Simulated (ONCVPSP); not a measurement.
## PBE ONCV dataset for Ce (Z = 58), scalar-relativistic all-electron reference.

cerium (Ce), optimised norm-conserving Vanderbilt (ONCV), made with ONCVPSP 4.0.1 (PBE, scalar-relativistic). Core [Xe] 4f1, reference 5d1.5 6s1.5. Waves: 6s: rc 3.20 bohr, ncon 5, nbas 10, qcut 2.3 1/bohr, 1 projector; p scattering state at 0.24 Ha: rc 2.85 bohr, ncon 3, nbas 6, qcut 3.5 1/bohr, 2 projectors, debl 2.8 Ha; 5d: rc 2.35 bohr, ncon 4, nbas 8, qcut 4.6 1/bohr, 2 projectors, debl 1 Ha. Local part: polynomial inside 2.15 bohr (lpopt 3, dvloc0 0 Ha). Core correction: polynomial model core, fcfact 0.55.

All-electron outer shells of the reference configuration (PBE, scalar-relativistic, ld1.x):

| shell | level (eV) | outermost node (bohr) | outermost maximum (bohr) |
| --- | --- | --- | --- |
| 4f | -4.54 | – | 0.71 |
| 6s | -3.46 | 1.82 | 3.82 |
| 5d | -2.56 | 0.92 | 2.18 |

(1) Is a potential produced?

Answers

(1) No. ONCVPSP 4.0.1 stopped with "ERROR pspot: first pseudo wave function has node, program will stop": the optimised pseudo-wave of the first projector has a node, so the radial equation cannot be inverted for a potential. It happened in the p channel.

Cost: the ONCVPSP run behind this lasted 1.3 s of wall time on one thread (processor not recorded).
